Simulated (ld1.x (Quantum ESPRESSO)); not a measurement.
gold (Au): excitation energies, all-electron against PAW

Au, PAW, made with ld1.x (Quantum ESPRESSO) 7.5 (LDA (PZ), scalar-relativistic). Core [Xe] 4f14, reference 5d10 6s1 6p0. Waves: 6s (bound): rcut 1.95, rcutus 2.15 bohr; 6s channel at 0.9 Ry: rcut 1.95, rcutus 2.15 bohr; 6p (bound, empty): rcut 2.10, rcutus 2.75 bohr; 6p channel at 0.45 Ry: rcut 2.10, rcutus 2.75 bohr; 5d (bound): rcut 1.60, rcutus 1.70 bohr; 5d channel at 0.95 Ry: rcut 1.60, rcutus 1.70 bohr. Local part: all-electron potential smoothed inside 1.60 bohr (lloc = -1). Core correction: Bessel-smoothed model core inside 1.15 bohr. Augmentation charge: GAUSS, radius 1.55 bohr.

Energies are relative to the spin-unpolarised reference configuration 5d10 6s1 6p0; without spin polarisation the order of configurations can differ from experiment. Not all tests gave a result: test run stopped at test 4 of 9 (negative rho). The frozen-core shift is the all-electron ΔE with the core orbitals held at their reference shape minus the fully relaxed ΔE.

```csv
valence configuration,charge,ΔE all-electron (eV),error AE − PS (meV),frozen-core shift (meV)
5d10 6s0 6p0,+1,9.774,+59,+5.0
5d9 6s0 6p0,+2,31.275,+47,+33
5d8 6s0 6p0,+3,65.442,-77,+190
```

Note: ghost states, extra bound levels that the all-electron valence spectrum of the same l lacks: s at -96.6 eV, p at -11.5 eV. A true bound ghost makes a file unfit for plane-wave use.

Cost: the run behind this took 3.4 s of wall time on one thread (processor not recorded).
